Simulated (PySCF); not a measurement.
From computed data to an observable: chemical shift, span and skew from a shielding tensor

B(F)(OH)2(NH3) (BFH₅NO₂), SMILES N.OB(F)O (of its parts, which are bonded in the computed structure), neutral, multiplicity 1. Atoms are numbered in the order given.

```xyz
10

B     -0.1603     0.0600     0.1108
F      0.1428     1.4244     0.1928
O     -0.0263    -0.6183     1.3480
H      0.3050    -0.0126     2.0204
O     -1.2907    -0.2839    -0.6643
H     -2.0275    -0.4868    -0.0779
N      1.1033    -0.5035    -0.9056
H      1.0561    -1.5228    -0.9519
H      2.0246    -0.2263    -0.5629
H      0.9705    -0.1286    -1.8473
```

Geometry: B3LYP-D3(BJ)/def2-SVP. The structure was generated by enumeration; whether it is a known compound was not checked. The values are those of a single conformer.

GIAO shieldings from PySCF with PBE0/pcSseg-1, non-relativistic, no solvent. The symmetric part of the tensor of N7 has the principal values 193.5, 201.7, 220.6 ppm. The same nucleus in NH3 has σ = 267.4 ppm at this level (PySCF, at its B3LYP-D3(BJ)/def2-TZVP geometry).

### Question
Work out the isotropic shielding, the ¹⁵N shift against NH3, the span and the skew.

### Answer

σ(iso) = (σ11 + σ22 + σ33)/3 = 205.3 ppm. δ = σ(ref) − σ(iso) = 267.4 − (205.3) = 62.1 ppm.
Span Ω = σ33 − σ11 = 27.1 ppm. Skew κ = 3(σ(iso) − σ22)/Ω = 0.39. Tumbling in solution averages the tensor to δ; in a static solid the shielding alone would spread this spin-1/2 line over Ω.
